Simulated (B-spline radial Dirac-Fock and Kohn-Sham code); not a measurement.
# Photoemission from Np at 3390 eV, detector at θ = 60°, φ = 180°

System: atomic neptunium, [Rn] 5f4 6d1 7s2. The computed values come from a radial B-spline solver: Dirac-Hartree-Slater photoionisation with a Latter tail; cross sections with all multipoles, angular parameters from the dipole term and its interference with E2. Thresholds are tabulated edges, those marked * orbital energies of the model. For linearly polarised light dσ/dΩ = σ/(4π) [1 + β P₂(cos θ) + (δ + γ cos²θ) sin θ cos φ], with θ from the polarisation vector and φ the angle between the beam and the projection of the electron momentum on the plane normal to the polarisation. The dipole factor is 1 + βP₂ and the non-dipole term is the rest of the bracket. Open shells are filled statistically over j.

| subshell | threshold (eV) | σ (kb) | β | γ | δ | dipole factor | non-dipole term | dσ/dΩ (kb/sr) |
| --- | --- | --- | --- | --- | --- | --- | --- | --- |
| 4s | 1501.0 | 9.76 | 1.70 | 0.77 | -0.001 | 0.787 | -0.165 | 0.483 |
| 4p1/2 | 1328.0 | 11.8 | 1.56 | 0.42 | -0.003 | 0.806 | -0.088 | 0.674 |
| 4p3/2 | 1085.0 | 32.2 | 1.52 | 0.12 | -0.001 | 0.811 | -0.026 | 2.01 |
| 4d3/2 | 816.0 | 38.7 | 1.28 | -0.05 | 0.026 | 0.839 | -0.012 | 2.55 |
| 4d5/2 | 771.0 | 53.8 | 1.35 | -0.01 | 0.023 | 0.831 | -0.018 | 3.48 |
| 4f5/2 | 414.0 | 25.0 | 1.07 | 0.51 | 0.135 | 0.866 | -0.229 | 1.27 |
| 4f7/2 | 403.0 | 31.1 | 1.05 | 0.54 | 0.136 | 0.868 | -0.235 | 1.57 |
| 5s | 338.0 | 2.90 | 1.75 | 0.50 | -0.003 | 0.782 | -0.105 | 0.156 |
| 5p1/2 | 274.0 | 3.27 | 1.69 | 0.19 | -0.012 | 0.789 | -0.031 | 0.197 |
| 5p3/2 | 206.0 | 7.99 | 1.63 | 0.02 | -0.003 | 0.796 | -0.002 | 0.505 |
| 5d3/2 | 109.0 | 7.40 | 1.39 | 0.02 | 0.028 | 0.826 | -0.029 | 0.470 |
| 5d5/2 | 101.0 | 10.1 | 1.42 | 0.07 | 0.025 | 0.823 | -0.036 | 0.635 |
| 5f5/2 | 9.43* | 0.670 | 1.10 | 0.55 | 0.128 | 0.863 | -0.231 | 0.0337 |
| 5f7/2 | 8.30* | 0.813 | 1.07 | 0.58 | 0.129 | 0.866 | -0.237 | 0.0406 |
| 6s | 53.83* | 0.619 | 1.75 | 0.44 | -0.003 | 0.781 | -0.093 | 0.0339 |
| 6p1/2 | 34.95* | 0.596 | 1.71 | 0.15 | -0.012 | 0.787 | -0.023 | 0.0363 |
| 6p3/2 | 24.65* | 1.31 | 1.65 | 0.01 | -0.003 | 0.794 | +0.001 | 0.0827 |
| 6d3/2 | 4.31* | 0.0525 | 1.41 | 0.03 | 0.029 | 0.824 | -0.031 | 0.00331 |
| 6d5/2 | 3.69* | 0.0642 | 1.42 | 0.08 | 0.025 | 0.822 | -0.039 | 0.00400 |
| 7s | 5.64* | 0.0621 | 1.76 | 0.44 | -0.003 | 0.780 | -0.091 | 0.00341 |
